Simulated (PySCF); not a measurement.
**Steps of a relaxation of [La(C4H4)]+**

[La(C4H4)]+ (singlet). PySCF 2.14.0, RKS B3LYP, La lcecp-1-SVP with ECP46, C def2-SVP, H def2-SVP; non-relativistic Hamiltonian with scalar-relativistic core potentials where named; density fitting; no spin-orbit coupling. Origin of the start: template. Columns: position (Å) and force (eV/Å). Energies are counted from the last step; some of the 7 steps are shown. Forces carry noise of the integration grid, about 0.01 to 0.03 eV/Å.

Run from Python with OMP_NUM_THREADS=2. Where DIIS fails, smearing, a level shift and second-order steps follow.
It took 41 s on 2 threads of Intel(R) Xeon(R) 6975P-C (Granite Rapids), with other jobs on the host, from the converged density of the start.

```xyz
9
step 0  E = 0.209 eV
La    0.0000    0.0000   -0.6753     0.00    0.00    2.14
C     1.0300    0.0000    1.7989    -0.19    0.00   -0.78
C     0.0000    1.0300    1.7989     0.00   -0.19   -0.78
C    -1.0300    0.0000    1.7989     0.19    0.00   -0.78
C     0.0000   -1.0300    1.7989     0.00    0.19   -0.78
H     2.1200    0.0000    1.8489     0.01    0.00    0.25
H     0.0000    2.1200    1.8489     0.00    0.01    0.25
H    -2.1200    0.0000    1.8489    -0.01    0.00    0.25
H     0.0000   -2.1200    1.8489     0.00   -0.01    0.25
```

```xyz
9
step 2  E = 0.006 eV
La    0.0000    0.0000   -0.6168     0.00    0.00    0.01
C     1.0280    0.0000    1.7254     0.12    0.00    0.09
C     0.0000    1.0280    1.7254     0.00    0.12    0.09
C    -1.0280    0.0000    1.7254    -0.12    0.00    0.09
C     0.0000   -1.0280    1.7254     0.00   -0.12    0.09
H     2.1100    0.0000    1.9078    -0.17    0.00   -0.09
H     0.0000    2.1100    1.9078     0.00   -0.17   -0.09
H    -2.1100    0.0000    1.9078     0.17    0.00   -0.09
H     0.0000   -2.1100    1.9078     0.00    0.17   -0.09
```

```xyz
9
step 4  E = 0.001 eV
La    0.0000    0.0000   -0.6115     0.00    0.00    0.10
C     1.0276    0.0000    1.7343    -0.04    0.00   -0.01
C     0.0000    1.0276    1.7343     0.00   -0.04   -0.01
C    -1.0276    0.0000    1.7343     0.04    0.00   -0.01
C     0.0000   -1.0276    1.7343     0.00    0.04   -0.01
H     2.1067    0.0000    1.8976     0.03    0.00   -0.02
H     0.0000    2.1067    1.8976     0.00    0.03   -0.02
H    -2.1067    0.0000    1.8976    -0.03    0.00   -0.02
H     0.0000   -2.1067    1.8976     0.00   -0.03   -0.02
```

Where does the relaxation end?

It converges at step 6 in C4v:
```xyz
9
step 6  E = 0
La    0.0000    0.0000   -0.6010
C     1.0274    0.0000    1.7386
C     0.0000    1.0274    1.7386
C    -1.0274    0.0000    1.7386
C     0.0000   -1.0274    1.7386
H     2.1088    0.0000    1.8906
H     0.0000    2.1088    1.8906
H    -2.1088    0.0000    1.8906
H     0.0000   -2.1088    1.8906
```

How did the contacts change?


```json
{"contact": "La1–C2 (C4H4)", "start (Å)": "2.680", "end (Å)": "2.555"}
```
